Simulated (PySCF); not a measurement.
**One molecule, a ladder of functionals, a line**

Molecule: `InChI=1S/BrGe2H5O/c1-3-4-2/h3H2,2H3`.

Structure with atom numbers: `[GeH3:1][O:2][GeH2:3][Br:4]` (H(Xn): hydrogen on atom n).

GIAO shieldings (ppm, equivalent atoms averaged) in PySCF 2.14 on the PBE0-D3(BJ)/def2-SVP geometry, basis pcSseg-2, gas phase, non-relativistic:

| functional | exact exchange (%) | σ(Ge3) | σ(Ge1) | σ(O2) | σ(Br4) |
| --- | --- | --- | --- | --- | --- |
| BLYP | 0 | 1217.6 | 1335.2 | 265.2 | 2447.8 |
| BP86 | 0 | 1228.0 | 1342.8 | 272.7 | 2475.2 |
| PBE | 0 | 1240.1 | 1353.8 | 274.1 | 2484.8 |
| B3LYP | 20 | 1275.9 | 1385.0 | 287.0 | 2529.1 |
| mPW1PW91 | 25 | 1307.6 | 1410.7 | 297.9 | 2574.4 |
| BHandHLYP | 50 | 1365.2 | 1461.1 | 313.0 | 2629.0 |
| HF | 100 | 1512.4 | 1586.3 | 345.9 | 2763.8 |

Problem. Fit each shielding as a line in the percentage of exact exchange.

Solution. σ(Ge3) = 1227.8 + 2.83 x (rms 7.8 ppm); σ(Ge1) = 1343.4 + 2.42 x (rms 6.3 ppm); σ(O2) = 272.5 + 0.76 x (rms 4.0 ppm); σ(Br4) = 2475.1 + 2.97 x (rms 15.1 ppm). The functionals also differ in their semilocal parts, which the line can't hold; Hartree–Fock has no correlation at all.

Problem. What does the line predict for PBE0 (25 %), and what does the run give?

Solution. σ(Ge3): 1298.5 predicted, 1313.6 computed; σ(Ge1): 1403.9 predicted, 1416.4 computed; σ(O2): 291.5 predicted, 299.1 computed; σ(Br4): 2549.3 predicted, 2580.0 computed ppm.

Run times: 8 timed runs behind this (inputs of 9 atoms) took 32 to 88 s of wall time each (median 64 s), on one thread of AMD EPYC 9R45 or Arm Neoverse V1. For example: BHandHLYP/pcSseg-2 NMR shielding, 32 s; mPW1PW91/pcSseg-2 NMR shielding, 32 s; BLYP/pcSseg-2 NMR shielding, 79 s; PBE/pcSseg-2 NMR shielding, 88 s. The times give a sense of scale, and aren't a controlled comparison. The hosts were shared with other jobs, which can slow a run.
